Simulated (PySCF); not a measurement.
These are PySCF 2.14.0 with M06-2X/def2-TZVP // B3LYP-D3(BJ)/def2-TZVP values and carry that method's errors. Gas-phase values, no solvent. One relaxed conformer stands for a flexible species; it need not be the lowest. Excitations are Tamm–Dancoff values on a coarser integration grid. The basis has no diffuse functions, so Rydberg states are missing or too high.

Reference species (SMILES): `CNC=O` (C–N–C–O torsion 0°) (neutral, multiplicity 1).

| Quantity | Value |
|---|---|
| S1 excitation (TDA) | 5.69 eV |
| HOMO | -8.87 eV |

Changed species: `O=CC=S` (O–C–C–S torsion 180°) (X = thioformyl; the reference has X = methylamino).

Problem. Predict the effect on the S1 excitation (TDA) and HOMO.

Solution. the S1 excitation (TDA) falls by 3.93 eV, to 1.76 eV; the HOMO goes up by 0.29 eV, to -8.58 eV.
